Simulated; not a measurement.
A geometry optimisation was started from the structure below. [C2H7OSi]− (intended: bonds 6 C–H, 2 C–Si, 1 H–Si, 1 O–Si), every atom displaced at random, sigma 0.10 A.

```xyz
11

C     -1.3695    -0.6147     0.0561
Si    -0.1266     0.9667     0.0566
C      1.5355    -0.0201    -0.0257
O     -0.2801     1.7662     1.0173
H     -1.1165    -1.6782    -0.2068
H     -1.9870    -0.4569     1.1567
H     -2.3981    -0.4472    -0.5752
H     -0.2315     1.3788    -1.4647
H      1.8066    -0.8086     0.7959
H      2.3345     0.6104     0.0838
H      1.8327    -0.6963    -0.8939
```
Charge -1, spin multiplicity 1.

Q: Does this structure survive relaxation with PBE0/def2-TZVPD, restricted, and what comes out?

A: After 11 energy evaluations the energy has fallen by 119.0 kcal/mol and the intended bonds are there. The end point (Cs): minimum.

Final geometry:
```xyz
11

C     -1.4318    -0.5763     0.0319
Si    -0.1354     0.8287    -0.0564
C      1.5388    -0.0871     0.0867
O     -0.3484     2.0097     0.9469
H     -1.2481    -1.3556    -0.7183
H     -1.4240    -1.0448     1.0231
H     -2.4359    -0.1722    -0.1348
H     -0.1688     1.1980    -1.5474
H      1.6460    -0.5394     1.0796
H      2.3658     0.6186    -0.0460
H      1.6418    -0.8795    -0.6652
```

Bonds are judged by distance (1.2 times the sum of covalent radii, 1.32 for bridging hydrogen, 1.5 where pieces are held stiffly; atoms across a flat four-ring of two O, N, S or halogen bridges, and doubly bridged s-block atoms, are not joined).
